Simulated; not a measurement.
`C[SiH2]C(F)S` + H₂ → `FCS` + `C[SiH3]`  (hydrogenolysis of a C–Si bond)

Isolated molecules relaxed with PBE0-D4/def2-TZVP; ΔE leaves out vibrations. CCSD(T)/CBS is the MP2 limit (def2-TZVPP, def2-QZVPP) plus CCSD(T) − MP2 in def2-TZVPP, frozen cores. This one scheme is used for every species. DFT in def2-TZVPP. One conformer a species, not always the lowest.

| level | ΔE (eV) |
| --- | --- |
| PBE0-D4 | -0.34 |
| CCSD/CBS(def2) | -0.38 |

Q: What does CCSD(T)/CBS give? (Best estimate.)

A: Computed: -0.31 eV. The listed levels differ from it by -0.03, -0.07 eV.

Largest T1 diagnostic among the species: 0.012.

From PBE to PBE0 (25 % exact exchange), in def2-TZVPP and without D4, ΔE moves by −0.06 eV. At CCSD(T), def2-SVP lies −0.15 eV from the extrapolated value and def2-TZVPP −0.04 eV. Leaving LDA and LC-ωPBE aside and taking each functional with its dispersion term where it has one, the values, not all of them listed here, spread over 0.20 eV, from B2PLYP to revPBE-D4. LDA lies +0.11 eV from PBE without D4.

CCSD(T)/CBS has its own doubt, a few kJ/mol and more with outer-core shells, so smaller differences from it don't rank the levels.

Wall-clock times of runs on species here (2 to 12 atoms): CCSD(T)/def2-QZVPP single point, 0.15 s on 2 threads; PBE0-D4/def2-TZVP vibrational analysis (4 runs), 0.15 s to 3.7 min each on 2 to 4 threads. They ran on Arm Neoverse V1 or Arm Neoverse V2 (where recorded). Some hosts were shared, and the program was a development build.
